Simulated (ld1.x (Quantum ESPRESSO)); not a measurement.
**gold (Au): RRKJ pseudisation with PBEsol, fully relativistic reference atom.**

gold, norm-conserving RRKJ (Kleinman–Bylander form), made with ld1.x (Quantum ESPRESSO) 7.5 (PBEsol, fully relativistic). Core [Kr] 4d10 4f14, reference 5s2 5p6 5d9 6s0 6p0 (charge +2). Waves: 5p (bound): rc 1.30 bohr; 5d (bound): rc 1.70 bohr; 5s (bound): rc 1.55 bohr. Local part: the s channel. Core correction: Bessel-smoothed model core inside 1.15 bohr.

Open shells are filled in proportion to 2j + 1 (rel_dist='average').

All-electron outer shells of the reference configuration (PBEsol, scalar-relativistic, ld1.x):

```json
{"shell": "5s", "level (eV)": "-130.07", "outermost node (bohr)": "0.48", "outermost maximum (bohr)": "0.84"}
{"shell": "4f", "level (eV)": "-102.91", "outermost node (bohr)": "–", "outermost maximum (bohr)": "0.37"}
{"shell": "5p", "level (eV)": "-81.32", "outermost node (bohr)": "0.52", "outermost maximum (bohr)": "0.96"}
{"shell": "5d", "level (eV)": "-27.36", "outermost node (bohr)": "0.56", "outermost maximum (bohr)": "1.20"}
{"shell": "6s", "level (eV)": "-22.76", "outermost node (bohr)": "1.10", "outermost maximum (bohr)": "2.13"}
{"shell": "6p", "level (eV)": "-14.50", "outermost node (bohr)": "1.29", "outermost maximum (bohr)": "2.70"}
```

Q: Does the generator finish with these settings?

A: Yes, a potential is produced.

Q: What does a ghost test show?

A: No extra level below or beside the all-electron valence levels (p1/2, p3/2, d3/2, d5/2, s, f tested).

Q: Tests: 5s2 5p6 5d10 6s1 6p0; 5s2 5p6 5d10 6s0 6p0; 5s2 5p6 5d8 6s0 6p0; 5s2 5p6 5d10 6s0.5 6p0; 5s2 5p6 5d9 6s1 6p0; 5s2 5p6 5d10 6s0 6p1; 5s2 5p6 5d7 6s0 6p0. Which has the largest error in its energy relative to the reference configuration, and how large is it?

A: 5s2 5p6 5d9 6s1 6p0, with +4248 meV (all-electron minus pseudo) on -18.53 eV.

Cost: the calculation behind this took 2.7 s (wall time) on one thread (processor not recorded).
